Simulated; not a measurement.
Q: Valence configurations of Th (all share [Rn]). All-electron calculation, non-relativistic Kohn-Sham, PBEsol, spin-unpolarised, spherical densities, point nucleus; relativity is left out, which matters for an element this heavy. Program: a radial shooting solver on a logarithmic mesh with Libxc functionals. Order these by energy: 6d3.5 7s0.5; 6d2 7s1 7p1; 5f1 6d1 7s2; 6d1 7s2 7p1; 5f2 7p2; 6d2 7s2; 5f2 6d2; 6d2.5 7s1.5; 5f2 7s2; 5f1 6d2 7s1.

A: From the lowest, in eV above it: 5f2 7s2 0.000; 5f2 6d2 1.316; 5f1 6d2 7s1 2.056; 5f1 6d1 7s2 2.147; 5f2 7p2 3.659; 6d3.5 7s0.5 5.859; 6d2.5 7s1.5 6.314; 6d2 7s2 6.754; 6d2 7s1 7p1 8.912; 6d1 7s2 7p1 10.512. NIST lists [Rn] 6d2 7s2 as the ground configuration; this level of theory puts 5f2 7s2 lower, by 6.754 eV. The energies are those of spherical spin-averaged densities, not of single terms. Relativity is left out, which favours d and f over s occupation in heavy atoms.

Timing: 10 timed runs behind this took 0.18 to 0.2 s of wall time each (median 0.19 s), on one thread (processor not recorded).
